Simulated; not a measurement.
A structure relaxed at PBE-D4/def2-SVP, charge 0, singlet:

Cartesian coordinates in Å:
```
C -0.587 0.928 2.894
C -0.350 1.987 1.808
C 2.008 1.430 2.659
C 1.187 2.292 1.687
C -2.424 1.155 0.550
C -0.907 1.485 0.444
C -0.644 2.546 -0.664
C 1.643 1.988 0.254
C 0.894 2.848 -0.772
C -1.172 2.038 -2.014
C 1.432 2.524 -2.174
C 0.164 -0.353 2.503
C 1.703 -0.050 2.382
C -1.918 -1.226 1.241
C -2.680 -0.324 0.246
C -0.379 -0.904 1.156
C -0.142 0.182 0.058
C 2.171 -0.388 0.960
C 1.411 0.492 -0.057
C -2.206 -0.678 -1.181
C -0.672 -0.345 -1.313
C -0.418 0.753 -2.383
C 1.879 0.167 -1.492
C 1.123 1.052 -2.492
C -2.215 -2.700 0.932
C 0.410 -2.175 0.742
C 1.941 -1.867 0.628
C -1.705 -3.019 -0.480
C -2.501 -2.157 -1.469
C -0.173 -2.699 -0.590
C 0.123 -1.630 -1.666
C 2.470 -2.155 -0.782
C 1.655 -1.322 -1.778
H -0.248 1.296 3.882
H -1.668 0.727 3.021
H -0.897 2.919 2.069
H 1.794 1.697 3.714
H 3.091 1.623 2.505
H 1.368 3.368 1.896
H -2.808 1.398 1.561
H -3.012 1.785 -0.148
H -1.188 3.472 -0.375
H 2.735 2.193 0.171
H 1.078 3.919 -0.538
H -2.262 1.856 -1.969
H -1.043 2.808 -2.800
H 1.002 3.202 -2.938
H 2.531 2.687 -2.199
H -0.002 -1.135 3.276
H 2.262 -0.689 3.099
H -2.278 -1.004 2.267
H -3.768 -0.537 0.327
H 3.258 -0.160 0.872
H -2.775 -0.059 -1.906
H -0.792 0.365 -3.356
H 2.968 0.391 -1.561
H 1.475 0.808 -3.517
H -3.311 -2.879 0.990
H -1.754 -3.365 1.689
H 0.269 -2.940 1.532
H 2.493 -2.483 1.369
H -1.870 -4.094 -0.704
H -3.589 -2.349 -1.351
H -2.255 -2.413 -2.519
H 0.351 -3.636 -0.865
H -0.229 -1.993 -2.653
H 3.543 -1.875 -0.846
H 2.415 -3.236 -1.020
H 1.996 -1.537 -2.813
```

(1) Give its formula.

(2) Summarise the bond lengths by kind (pairs closer than 1.2 times the sum of covalent radii, bridged metal pairs left out).

## Answers

(1) C₃₃H₃₆, a nanocrystal cut from hexagonal diamond.

(2) 48 × C–C 1.53 to 1.59 Å; 36 × C–H 1.11 Å.

Single mean-field runs in def2-SVP are fitted with def2-universal-jkfit.

The PBE-D4/def2-SVP relaxation behind this (69 atoms in its input) needed 18 s of wall time on one NVIDIA H100 GPU, with 2 threads of AMD EPYC 7R13. The command was `dft run in.yaml --threads 2 --pin off --events-out ev --progress --plain --max-ram 20480MiB --backend cuda --devices 0, --max-vram 18GiB`. The host and GPU were shared with other jobs. The program was a development build.
